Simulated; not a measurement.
Reactions of C$_{3}$H$_{10}$B$_{2}$, SMILES `BB(C)CC`.

Calculated with an electronic-structure code (gas phase, PBE0-D4/def2-TZVP geometries, no zero-point term in ΔE). CBS: MP2 limit from def2 TZ/QZ plus the TZ coupled-cluster correction, frozen cores. This one scheme is used for every species. Functionals use def2-TZVPP. B3LYP here is the variant with VWN-RPA as its local correlation; programs differ in this. Each species was taken in one conformer, which may not be the lowest. Close contacts that the SMILES don't draw, and that count in the energies: O···B 1.66 Å in `BC(O)O`; B···O 1.72 Å in `BOC(B)O`.

```tsv
reaction	CCSD(T)/CBS(def2) (eV)
`BB(C)CC` + `CCSCC` → `CCSC(C)C` + `BB(C)C`	?
`BB(C)CC` + `C1=CC1` → `BC1=CC1` + `CBCC`	-0.77
`BB(C)CC` + `CS[SiH2]O` → `BO[SiH2]SC` + `CBCC`	-1.53
`BB(C)CC` + `BC(O)O` → `BOC(B)O` + `CBCC`	-1.39
`BB(C)CC` + `B[SiH](O)[SiH3]` → `BBCC` + `CB[SiH](O)[SiH3]`	-0.04
```

(1) Fill in the missing values. (Best estimate.)

Largest T1 diagnostic: 0.014, for `BOC(B)O`.

Answers

(1) Computed: `BB(C)CC` + `CCSCC` → `CCSC(C)C` + `BB(C)C`: -0.13 eV.

Wall-clock times of runs on species here: CCSD(T)/def2-TZVPP single point (14 runs), 1.8 s to 16 min each. They ran on 2 to 4 threads of various AMD EPYC, Arm Neoverse and Intel Xeon processors (where recorded), plus one NVIDIA H100 GPU for one of the runs. Some shared hosts and GPUs; development build.
